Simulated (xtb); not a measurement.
The xtb input:
```
$ xtb mol.xyz --gfn 2 --uhf 2 --opt vtight --json

# file mol.xyz
5

Te     0.03241269     0.04838787     0.67591564
Cl     1.19057738    -1.52900798    -0.50475588
Cl     1.86113633     1.51592348     0.20657130
Cl    -1.16513069     1.47741363    -0.55582980
Cl    -1.88206083    -1.43863008     0.20866583
```

Q: What does this run give for the dipole moment, total energy at the end of the optimisation?

A: 
With `--uhf 2` this is triplet TeCl4, not the closed-shell, see-saw-shaped ground state, and it relaxes to a square-planar shape. The dipole moment is therefore 0.00 D and the total energy at the end of the optimisation comes out as -21.3341 Eh.
